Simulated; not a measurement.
Values are calculated unless marked as measured or tabulated.
Neutral seaborgium, configuration [Hg] 5f14 6p5 6d4 7s2 7p1 (not the ground configuration). Code: a radial shooting solver on a logarithmic mesh with Libxc functionals. Model: Dirac Kohn-Sham, PBE, spin-unpolarised, spherical densities, finite nucleus; open shells fill j = l - 1/2 first; Fermi nuclear charge, rms radius 5.97 fm (estimated from 0.836 A^(1/3) + 0.57 fm).

X-ray form factor f0, the Fourier transform of the density (f0(0) = 106):

sin(theta)/lambda (1/angstrom)  f0 (electrons)
0.05                                   104.397
0.1                                    100.456
0.15                                    95.598
0.2                                     90.624
0.25                                    85.786
0.3                                     81.138
0.4                                     72.502
0.5                                     64.941
0.6                                     58.550
0.8                                     48.796
1                                       41.875
1.25                                    35.524
1.5                                     30.534
2                                       22.694

The calculation behind this took 0.33 s (wall time) on one thread of Arm Neoverse N1. The host was shared, so the time is rough.
